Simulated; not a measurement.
Someone proposes this structure and relaxes it. Au2Br2, start arrangement: trans-bent.

```xyz
4

Au     0.0000     0.0000    -1.3600
Au     0.0000     0.0000     1.3600
Br    -2.2272     0.0000    -2.6400
Br     2.2272     0.0000     2.6400
```
Charge 0, spin multiplicity 1.

Level of theory: PBE0-D3(BJ)/def2-TZVP with def2 ECPs, restricted.

After 6 energy evaluations the energy has fallen by 51.8 kJ/mol and the network of the start is kept, and the end is a trans-bent chain Br–Au–Au–Br. The end point (C2h): very flat minimum (lowest mode 0i cm⁻¹; its symmetry is not resolved).

Final geometry:
```xyz
4

Au    -0.1233     0.0000    -1.2893
Au     0.1233     0.0000     1.2893
Br    -2.0937     0.0000    -2.5577
Br     2.0937     0.0000     2.5577
```

Another start of this set ends 65.5 kJ/mol lower at this level (planar, 4 bonds (1 Au with 2 neighbours, 1 Au with 3 neighbours, 1 Br with 1 neighbour, 1 Br with 2 neighbours); Cs). Spin–orbit coupling is left out, which matters for heavy atoms. Bonds are judged by distance (1.2 times the sum of covalent radii, 1.32 for bridging hydrogen, 1.5 where pieces are held stiffly; atoms across a flat four-ring of two O, N, S or halogen bridges, and doubly bridged s-block atoms, are not joined).
